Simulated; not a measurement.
Reaction (ligand exchange at a Ge–C bond): `[OH][AlH][CH2][GeH3]` + `CO[SiH2]N` → `CO[SiH2][NH][GeH3]` + `[CH3][AlH][OH]`

Calculated with an electronic-structure code (gas phase, PBE0-D4/def2-TZVP geometries, no zero-point term in ΔE). CCSD(T)/CBS is the MP2 limit (def2-TZVPP, def2-QZVPP) plus CCSD(T) − MP2 in def2-TZVPP, frozen cores. This one scheme is used for every species. Functionals use def2-TZVPP. For Ge outer-core shells are correlated without core-valence functions, which leaves a few kJ/mol of doubt a bond. Scalar relativity is left out up to krypton. One conformer a species, not always the lowest.

```csv
species,PBE0 energy (Eh)
`[OH][AlH][CH2][GeH3]`,-2436.57124
`CO[SiH2]N`,-461.61114
`CO[SiH2][NH][GeH3]`,-2539.55208
`[CH3][AlH][OH]`,-358.63341
```

Task: Work out ΔE.

Result: ΔE = (-2539.55208) + (-358.63341) − (-2436.57124) − (-461.61114) = -0.00311 Eh = -8.2 kJ/mol. CCSD(T)/CBS gives -10.1 kJ/mol.

Largest T1 diagnostic among the species: 0.012.

In def2-TZVPP, CCSD(T) changes the Hartree–Fock value by +7.9 kJ/mol (the triples alone add +0.7 kJ/mol) and MP2 changes it by +8.5 kJ/mol.

Wall-clock times of runs on species here: PBE0-D4/def2-TZVP vibrational analysis (2 runs), 98 s to 2.1 min each. They ran on 2 to 4 threads of Arm Neoverse V2 (where recorded). Some shared hosts; development build.
